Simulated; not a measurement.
Problem. Coherent X-ray form factor from a spherical all-electron density. Method: scalar-relativistic Kohn-Sham, Wu-Cohen GGA, spin-unpolarised, spherical densities, finite nucleus; Fermi nuclear charge, rms radius of each element as measured or else 0.836 A^(1/3) + 0.57 fm; computed with a radial shooting solver on a logarithmic mesh with Libxc functionals.

sin(theta)/lambda (1/angstrom),f0 (electrons)
0.05,82.998
0.1,80.275
0.15,76.500
0.2,72.349
0.25,68.268
0.3,64.441
0.4,57.616
0.5,51.709
0.6,46.601
0.8,38.483
1,32.336
1.25,26.274
1.5,21.627
2,16.059

The species is in the configuration that NIST lists as its ground one. Which atom or ion scatters so?

Solution. The radon ion Rn2+, [Hg] 6p4. Extrapolating in s^2 from the first two rows gives f0(0) = 83.9, near the electron count 84; among species with that count, the fall with angle is slower the higher Z, and the table is that of Z = 86; from so few rows the species is fixed only to a neighbour or two.

The run behind this took 0.2 s (wall time) on one thread (processor not recorded).
